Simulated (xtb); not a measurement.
xtb input (GFN2-xTB):

```bash
xtb mol.xyz --gfn 2 --sp --chrg 0 --uhf 0
```
mol.xyz:
```
5

Zn    -0.00008980     0.00825935     0.00149559
O      1.15322027     0.17235594    -1.33933898
H      1.89052631     0.76562089    -1.16732344
O     -1.15147916    -0.33250027     1.31034033
H     -1.90176129     0.26775330     1.35444500
```

End of the output:

```
         :::::::::::::::::::::::::::::::::::::::::::::::::::::
         ::                     SUMMARY                     ::
         :::::::::::::::::::::::::::::::::::::::::::::::::::::
         :: total energy              -9.678549262028 Eh    ::
         :: gradient norm              0.018515760299 Eh/a0 ::
         :: HOMO-LUMO gap              4.320674722893 eV    ::
         ::.................................................::
         :: SCC energy                -9.715886903621 Eh    ::
         :: -> isotropic ES            0.119497113594 Eh    ::
         :: -> anisotropic ES         -0.000094888854 Eh    ::
         :: -> anisotropic XC         -0.002709580385 Eh    ::
         :: -> dispersion             -0.001313497909 Eh    ::
         :: repulsion energy           0.037337641593 Eh    ::
         :: add. restraining           0.000000000000 Eh    ::
         :: total charge              -0.000000000000 e     ::
         :::::::::::::::::::::::::::::::::::::::::::::::::::::

           -------------------------------------------------
          |                Property Printout                |
           -------------------------------------------------

    * Orbital Energies and Occupations

         #    Occupation            Energy/Eh            Energy/eV
      -------------------------------------------------------------
         1        2.0000           -0.6866984             -18.6860
         2        2.0000           -0.6835369             -18.6000
         3        2.0000           -0.5805471             -15.7975
         4        2.0000           -0.5526847             -15.0393
         5        2.0000           -0.5089658             -13.8497
         6        2.0000           -0.4632247             -12.6050
         7        2.0000           -0.4605079             -12.5311
         8        2.0000           -0.4550215             -12.3818 (HOMO)
         9                         -0.2962396              -8.0611 (LUMO)
        10                         -0.0815599              -2.2194
        11                         -0.0796367              -2.1670
        12                          0.0874017               2.3783
        13                          0.1822505               4.9593
        14                          0.6973978              18.9772
      -------------------------------------------------------------
Note: The following floating-point exceptions are signalling: IEEE_UNDERFLOW_FLAG IEEE_DENORMAL
normal termination of xtb
                  HL-Gap            0.1587819 Eh            4.3207 eV
             Fermi-level           -0.3756306 Eh          -10.2214 eV

     #   Z          covCN         q      C6AA      α(0)
     1  30 Zn       1.476     0.374   120.579    21.450
     2   8 O        1.540    -0.505    23.093     6.483
     3   1 H        0.809     0.318     0.668     1.284
     4   8 O        1.540    -0.505    23.093     6.483
     5   1 H        0.809     0.318     0.668     1.284

 Mol. C6AA /au·bohr⁶  :        480.559727
 Mol. C8AA /au·bohr⁸  :      20750.521142
 Mol. α(0) /au        :         36.983054

Wiberg/Mayer (AO) data.
largest (>0.10) Wiberg bond orders for each atom

 ---------------------------------------------------------------------------
     #   Z sym  total        # sym  WBO       # sym  WBO       # sym  WBO
 ---------------------------------------------------------------------------
     1  30 Zn   1.925 --     2 O    0.945     4 O    0.945
     2   8 O    2.078 --     1 Zn   0.945     3 H    0.878     4 O    0.253
     3   1 H    0.899 --     2 O    0.878
     4   8 O    2.078 --     1 Zn   0.945     5 H    0.878     2 O    0.253
     5   1 H    0.899 --     4 O    0.878
 ---------------------------------------------------------------------------

Topologies differ in total number of bonds
Writing topology from bond orders to xtbtopo.mol

molecular dipole:
                 x           y           z       tot (Debye)
 q only:       -0.008       0.780       0.141
   full:       -0.011       1.002       0.182       2.589
molecular quadrupole (traceless):
                xx          xy          yy          xz          yz          zz
 q only:        4.481       0.024       0.158       0.115       0.899      -4.639
  q+dip:        5.569      -0.158       0.837       1.144       1.369      -6.406
   full:        5.834      -0.340       1.472       2.120       1.668      -7.306

           -------------------------------------------------
          | TOTAL ENERGY               -9.678549262028 Eh   |
          | GRADIENT NORM               0.018515760299 Eh/α |
          | HOMO-LUMO GAP               4.320674722893 eV   |
           -------------------------------------------------

------------------------------------------------------------------------
------------------------------------------------------------------------
 total:
 SCF:
```
